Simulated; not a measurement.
All-electron atom: Og in [Rn] 5f14 6d8 7s2 7p6 7d2 (a chosen configuration; the ground configuration is not known).

Method: Dirac Kohn-Sham, exchange-only PBE, spin-unpolarised, spherical densities, finite nucleus; open shells fill j = l - 1/2 first; Fermi nuclear charge, rms radius 6.14 fm (estimated from 0.836 A^(1/3) + 0.57 fm); computed with a radial shooting solver on a logarithmic mesh with Libxc functionals.

Energy parts (hartree):
part                    energy
total              -54831.8262
kinetic             83817.0466
electron-nucleus  -156894.8266
Hartree             19022.8365
exchange             -776.8827

Orbitals (lengths in bohr, moments of r in powers of bohr; <r^-3> diverges for s and p1/2; r(90%) holds 90 % of the orbital's charge):
orbital  occ.  eigenvalue (hartree)  <r^-3>       <r>  r(90%)      <r^4>
1s1/2       2             -8142.561       -  0.008827  0.0171  4.395e-08
2s1/2       2             -1701.083       -   0.03613  0.0590  5.037e-06
2p1/2       2             -1668.651       -   0.02738  0.0489  2.486e-06
2p3/2       4             -1125.687   91140   0.04195  0.0685  9.222e-06
3s1/2       2             -462.3608       -   0.09677   0.145  0.0001849
3p1/2       2             -444.2491       -   0.08867   0.137  0.0001448
3p3/2       4             -311.7222   25450    0.1147   0.172  0.0003707
3d3/2       4             -281.1281    4629   0.09740   0.152  0.0002200
3d5/2       6             -260.1910    2924    0.1042   0.161  0.0002753
4s1/2       2             -136.4827       -    0.2079   0.299   0.003454
4p1/2       2             -127.0845       -    0.2025   0.295   0.003246
4p3/2       4             -88.64613    7657    0.2492   0.359   0.007203
4d3/2       4             -73.57210    1377    0.2400   0.354   0.006680
4d5/2       6             -67.77189   834.4    0.2518   0.370   0.007999
4f5/2       6             -48.08081   230.9    0.2306   0.350   0.006261
4f7/2       8             -46.34484   206.6    0.2361   0.357   0.006804
5s1/2       2             -38.10592       -    0.4077   0.574    0.04803
5p1/2       2             -33.70140       -    0.4111   0.583    0.05086
5p3/2       4             -22.25390    2278    0.4998   0.706     0.1100
5d3/2       4             -15.72209   377.4    0.5219   0.750     0.1377
5d5/2       6             -14.17301   223.9    0.5466   0.785     0.1653
5f5/2       6              -6.32973   49.46    0.6053   0.900     0.2824
5f7/2       8              -5.96901   43.59    0.6193   0.920     0.3093
6s1/2       2              -8.56428       -    0.8044    1.12     0.7137
6p1/2       2              -6.82555       -    0.8424    1.19     0.8766
6p3/2       4              -4.05524   526.9     1.046    1.47      2.091
6d3/2       4              -1.90298   68.05     1.231    1.77      4.335
6d5/2       4              -1.63019   38.99     1.303    1.88      5.475
7s1/2       2              -1.33774       -     1.729    2.44      15.74
7p1/2       2              -0.83863       -     1.942    2.78      26.26
7p3/2       4              -0.39908   74.78     2.586    3.75      86.71
7d3/2       2              -0.02990   2.678     5.380    8.93       2974
7d5/2       0              -0.02046   1.179     6.384    10.8       6147

The highest occupied level is 7d3/2 at -0.814 eV. The density falls to 0.001 e/bohr^3 at r = 5.33 bohr. The electron density at the nucleus is 6.103e+07 e/bohr^3.

The calculation behind this took 0.25 s of wall time on one thread (processor not recorded).
